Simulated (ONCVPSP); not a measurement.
**Pseudopotential generation for Br: ONCV, PBEsol, scalar-relativistic.**

ONCVPSP 4.0.1 was run on this input:

```
# ATOM AND REFERENCE CONFIGURATION
# atsym  z   nc   nv     iexc    psfile
  Br 35.00    6    2  -116133      upf
#
#   n    l    f
    1    0    2.00
    2    0    2.00
    2    1    6.00
    3    0    2.00
    3    1    6.00
    3    2   10.00
    4    0    2.00
    4    1    5.00
#
# PSEUDOPOTENTIAL AND OPTIMIZATION
# lmax
    1
#
#   l,   rc,      ep,       ncon, nbas, qcut
    0    1.15    0.00    4    7    5.00
    1    1.20    0.00    4    8    5.80
#
# LOCAL POTENTIAL
# lloc, lpopt,  rc(5),   dvloc0
    4    5    0.85    4.00
#
# VANDERBILT-KLEINMAN-BYLANDER PROJECTORs
# l, nproj, debl
    0    2    3.20
    1    1    1.20
#
# MODEL CORE CHARGE
# icmod, fcfact, rcfact
    3    4.00    1.05
#
# LOG DERIVATIVE ANALYSIS
# epsh1, epsh2, depsh
   -2.00    5.00    0.02
#
# OUTPUT GRID
# rlmax, drl
    6.00    0.01
#
# TEST CONFIGURATIONS
# ncnf
    4
# nvcnf
#   n    l    f
    2
    4    0    2.00
    4    1    4.00
#
    2
    4    0    2.00
    4    1    3.00
#
    2
    4    0    2.00
    4    1    2.00
#
    2
    4    0    2.00
    4    1    4.50
#
```

Command:

```bash
oncvpsp.x < Br.dat > Br.out
```

The program printed (shortened: citation, most of the input echo, consistency checks and plot data are left out):

```
ONCVPSP  (Optimized Norm-Conservinng Vanderbilt PSeudopotential)
scalar-relativistic version 4.0.1

#   n    l    f        energy (Ha)
    1    0    2.00    -4.8906025E+02
    2    0    2.00    -6.3643278E+01
    2    1    6.00    -5.6147696E+01
    3    0    2.00    -8.7328206E+00
    3    1    6.00    -6.3670451E+00
    3    2   10.00    -2.4516411E+00
    4    0    2.00    -7.3990576E-01
    4    1    5.00    -2.8867542E-01

Reference configufation results
  iterations    24
  all-electron total energy (Ha)   -2.60468926D+03

Begin loop to  construct optimized pseudo wave functions
and semi-local pseudopoentials for all angular momenta

   Wellstate for l =  0  n =  6
     eigenvalue =   2.4601
     asymptotic potential =   2.9601
     half-point radius =  3.2705

Calculating optimized projector #   1

 for l=   0

    Fraction of norm inside rc  0.179449
    Optimizing pswf for qcut=   5.01 a_B^-1,  ecut=  12.53 Ha

optimize: ERROR ps0norm > uunorm, code will stop
```

The run stopped because the continuity conditions at rc already need more norm inside rc than the all-electron wave has, so norm conservation cannot be met.

The run took about 0.31 s on one core of a shared server CPU.
